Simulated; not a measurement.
Reactions of C$_{3}$H$_{3}$F$_{3}$O$_{2}$ (`COC(=O)C(F)(F)F`).

Computed with an electronic-structure code on PBE0-D4/def2-TZVP structures; ΔE is electronic, products minus reactants. CBS: MP2 limit from def2 TZ/QZ plus the TZ coupled-cluster correction, frozen cores. This one scheme is used for every species. DFT in def2-TZVPP. B3LYP here is the variant with VWN-RPA as its local correlation; programs differ in this. One conformer a species, not always the lowest.

```
                                                         reaction  B3LYP-D4 (kcal/mol)  B2PLYP (kcal/mol)
                 `COC(=O)C(F)(F)F` + HCl → `FC(F)(F)Cl` + `COC=O`                  6.1                6.0
`COC(=O)C(F)(F)F` + `CCC(=O)OC` → `COC(=O)C(C)C(=O)OC` + `FC(F)F`                 -6.2               -5.7
              `COC(=O)C(F)(F)F` + CH₃NH₂ → `CNC(F)(F)F` + `COC=O`                 -9.2               -9.5
        `COC(=O)C(F)(F)F` + `B1CN1` → `CN1BC1` + `O=C(O)C(F)(F)F`                 -5.7               -5.7
      `COC(=O)C(F)(F)F` + `O[SiH]` → `CO[SiH]` + `O=C(O)C(F)(F)F`                  1.9                2.5
```

Problem. Give the CCSD(T)/CBS values in the same order. (An estimate is asked.)

Solution. The program gave: 7.0, -6.9, -9.1, -5.6, 3.3 kcal/mol.

Largest T1 diagnostic: 0.016, for `O[SiH]`.

Wall times of runs on species here: PBE0-D4/def2-TZVP vibrational analysis (13 runs), 1.5 s to 2.9 min each. They ran on 2 to 4 threads of various AMD EPYC, Arm Neoverse and Intel Xeon processors (where recorded), plus one NVIDIA H100 GPU for 2 of the runs. Some shared hosts and GPUs; development build.
